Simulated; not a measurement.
Values are calculated unless marked as measured or tabulated.
Minus the highest occupied eigenvalue as an estimate of the ionisation energy, Th80+ to Th89+. The LB94 potential has the -1/r tail that LDA and GGA lack but no energy functional. Code: a radial shooting solver on a logarithmic mesh with Libxc functionals. Model: Dirac Kohn-Sham, LB94 model potential, spin-unpolarised, spherical densities, finite nucleus; open shells fill j = l - 1/2 first; Fermi nuclear charge, rms radius 5.7848 fm.

species	configuration	HOMO	-e(HOMO) (eV)	<r> (bohr)	IE, NIST (eV)	kind
Th80+	[Ne]	2p3/2	24049	0.0563	24060	theory
Th81+	[He] 2s2 2p5	2p3/2	24472	0.0560	24480	theory
Th82+	[He] 2s2 2p4	2p3/2	24896	0.0557	24940	theory
Th83+	[He] 2s2 2p3	2p3/2	25323	0.0554	25360	theory
Th84+	[He] 2s2 2p2	2p1/2	29473	0.0458	29410	theory
Th85+	[He] 2s2 2p1	2p1/2	29990	0.0455	29970	theory
Th86+	[He] 2s2	2s1/2	30757	0.0563	30680	theory
Th87+	[He] 2s1	2s1/2	31167	0.0561	31123	theory
Th88+	[He]	1s1/2	123438	0.0140	123091	theory
Th89+	1s1	1s1/2	125070	0.0140	125250	theory

Reference values: NIST Atomic Spectra Database (exp. = measured, semi-emp. = semi-empirical, theory = theoretical value adopted there). Spin polarisation and multiplet splitting are left out.

Beside tabulated values, note that spin-unpolarised runs miss the spin-polarisation part of the exchange energy of open shells.

Time and hardware: 10 timed runs behind this took 0.01 to 0.04 s of wall time each (median 0.03 s), on one thread (processor not recorded).
